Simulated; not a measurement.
Md IV, 98 electrons, occupied as [Rn] 5f12. Method: scalar-relativistic Kohn-Sham, BLYP, spin-polarised, spherical densities, point nucleus; open shells are filled with parallel spins first (spin-orbit coupling, left out, can overturn this in heavy ions); computed with a radial shooting solver on a logarithmic mesh with Libxc functionals.

Normalised radial functions P(r) = r R(r), r in bohr:

```
   r/bohr * 5d down, o 5f down (the largest magnitude, 1.37, reaches the edge; | marks zero, & curves that meet)
 0.001029                             &
 0.001383                             &
 0.001845                             &
  0.00248                             &
 0.003308                             &
 0.004447                             &
 0.005931                             &
 0.007975                             &
  0.01064                             &
  0.01419                             o*
  0.01907                             o *
  0.02544                             o  *
   0.0342                             o    *
  0.04562                             |o      *
  0.06133                             | o       *
   0.0818                             |   o      *
     0.11                             |     o*
   0.1467                           * |        o
   0.1972                *            |          o
    0.263              *              |        o
   0.3536                           * |o
   0.4717                   o         |               *
   0.6341          o                  |                          *
   0.8458        o                    |                      *
    1.137            o                |           *
    1.517                  o          |   *
    2.039                       o     |*
     2.72                          o  *
    3.656                            o*
    4.877                             &
```

5d down: eigenvalue -171.97 eV, 2 radial nodes at r = 0.138, 0.367 bohr, <r> = 0.728 bohr, 90 % of the charge inside 1.06 bohr. 5f down: eigenvalue -34.930 eV, 1 radial node at r = 0.363 bohr, <r> = 1.04 bohr, 90 % of the charge inside 1.65 bohr.

The calculation behind this took 0.42 s of wall time on one thread (processor not recorded).
